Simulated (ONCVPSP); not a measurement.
**Pseudopotential generation for Nd (Z = 60): ONCV, PBE, scalar-relativistic.**

ONCVPSP 4.0.1 input, shortened (lines: element, Z, core and valence counts, functional; n l f; lmax; l rc ep ncon nbas qcut; lloc lpopt rc5 dvloc0; l nproj debl; icmod fcfact rcfact), PBE, scalar-relativistic:

```
  Nd 60.00   12    2        4      upf
    1    0    2.00
    2    0    2.00
    2    1    6.00
    3    0    2.00
    3    1    6.00
    3    2   10.00
    4    0    2.00
    4    1    6.00
    4    2   10.00
    4    3    3.00
    5    0    2.00
    5    1    6.00
    5    2    1.00
    6    0    1.50
    2
    0    3.50    0.00    5   10    2.30
    1    3.45    0.05    4    7    1.90
    2    2.50    0.00    3    8    3.80
    4    5    2.05    0.00
    0    3    0.90
    1    2    1.50
    2    2    0.80
    3    3.75    1.55
```

All-electron outer shells of the reference configuration (PBE, scalar-relativistic, ld1.x):

```tsv
shell	level (eV)	outermost node (bohr)	outermost maximum (bohr)
4f	-9.79	–	0.65
6s	-6.24	1.73	3.51
5d	-5.63	0.87	2.05
```

**Question.** Does this generation succeed?

**Answer.** No. ONCVPSP 4.0.1 stopped with "ERROR pspot: first pseudo wave function has node, program will stop": the optimised pseudo-wave of the first projector has a node, so the radial equation cannot be inverted for a potential. It happened in the s channel.

The ONCVPSP run behind this lasted 0.5 s of wall time on one thread (processor not recorded).
